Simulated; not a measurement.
Q: The mean radii <r> (bohr) of the occupied orbitals of an atom or ion are listed with their occupations. All-electron calculation, Dirac Kohn-Sham, PBE, spin-unpolarised, spherical densities, finite nucleus; Fermi nuclear charge, rms radius of each element as measured or else 0.836 A^(1/3) + 0.57 fm. Program: a radial shooting solver on a logarithmic mesh with Libxc functionals.

| orbital | occ. | <r> |
|---|---|---|
| 1s1/2 | 2 | 0.01200 |
| 2s1/2 | 2 | 0.04895 |
| 2p1/2 | 2 | 0.03904 |
| 2p3/2 | 4 | 0.05006 |
| 3s1/2 | 2 | 0.1210 |
| 3p1/2 | 1 | 0.1120 |

Name the element and its charge. Open shells, if any, fill j = l - 1/2 first.

A: Z = 100, fermium, charge +87: Fm87+ in [Ne] 3s2 3p1. The 1s radius gives Z: for a bare nucleus <r> = (2 gamma + 1)/(2Z) with gamma = sqrt(1 - (Z/c)^2), 0.01184 bohr for Z = 100, and screening makes it slightly larger (0.01200 here). The occupations add up to 13, and the charge is Z minus that.

The calculation behind this took 0.04 s of wall time on one thread of Arm Neoverse V2. The host was shared with other jobs, which can slow a run.
